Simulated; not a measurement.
N III, configuration [He] 2s2 2p1. Calculated with a radial shooting solver on a logarithmic mesh with Libxc functionals: scalar-relativistic Kohn-Sham, SCAN, spin-polarised, spherical densities, finite nucleus; open shells are filled with parallel spins first; meta-GGA in the generalised Kohn-Sham scheme; Fermi nuclear charge, rms radius 2.5582 fm.

Normalised radial functions P(r) = r R(r), r in bohr:

```
   r/bohr * 1s up, o 1s down, + 2s up (the largest magnitude, 1.88, reaches the edge; | marks zero, & curves that meet)
  0.00719                             |+ &
 0.008042                             |+  &
 0.008995                             |+  &
  0.01006                             |+   &
  0.01125                             |+   &
  0.01259                             | +   &
  0.01408                             | +   &
  0.01575                             | +    &
  0.01761                             | +     &
   0.0197                             | +      &
  0.02204                             | +       &
  0.02465                             |  +      &
  0.02757                             |  +       *o
  0.03083                             |  +         &
  0.03449                             |   +         &
  0.03858                             |   +          &
  0.04315                             |   +           &
  0.04826                             |   +            &
  0.05398                             |    +             &
  0.06038                             |    +              &
  0.06753                             |    +               &
  0.07554                             |     +                &
  0.08449                             |     +                 &
   0.0945                             |     +                  &
   0.1057                             |     +                   &
   0.1182                             |     +                   &
   0.1322                             |     +                    &
   0.1479                             |     +                    &
   0.1654                             |     +                    &
   0.1851                             |    +                    &
    0.207                             |   +                    &
   0.2315                             |   +                   &
   0.2569                             |  +                   &
   0.2873                             |+                   &
   0.3214                             +                  &
   0.3595                           + |               &
   0.4021                         +   |             &
   0.4497                        +    |          &
    0.503                      +      |        &
   0.5626                    +        |      &
   0.6293                  +          |    &
   0.7039                 +           |   &
   0.7873                +            | &
   0.8806               +             | &
    0.985               +             |&
    1.102                +            |&
    1.232                +            &
    1.378                  +          &
    1.542                   +         &
    1.724                     +       &
    1.929                       +     &
    2.157                        +    &
    2.413                          +  &
    2.699                           + &
    3.019                            +&
    3.377                            +&
    3.777                             &
    4.224                             &
    4.725                             &
    5.285                             &
    5.911                             &
    6.612                             &
    7.396                             &
    8.272                             &
```

1s up: eigenvalue -429.01 eV, 0 radial nodes, <r> = 0.229 bohr, 90 % of the charge inside 0.410 bohr. 1s down: eigenvalue -427.98 eV, 0 radial nodes, <r> = 0.228 bohr, 90 % of the charge inside 0.409 bohr. 2s up: eigenvalue -51.409 eV, 1 radial node at r = 0.317 bohr, <r> = 1.16 bohr, 90 % of the charge inside 1.81 bohr.

Run time: the run behind this took 1 s (wall time) on one thread (processor not recorded).
